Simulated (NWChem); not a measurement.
```tsv
	SMILES	formula	geometry optimised at
A	[CdH][SiH3]	CdSiH4	PBE0/def2-SVP
B	[GeH4]	GeH4	PBE0/def2-SVP
C	[SiH3][SeH]	SiH4Se	PBE0/def2-SVP
D	[SiH3]S	SiH4S	PBE0/def2-SVP
```

Question: Rank by static isotropic polarisability, lowest first, as NWChem gives it at CAM-B3LYP/def2-SVPD; def2 core potentials past Kr.

Answer: B (35.1 bohr³), D (51.0 bohr³), C (58.5 bohr³), A (67.2 bohr³)
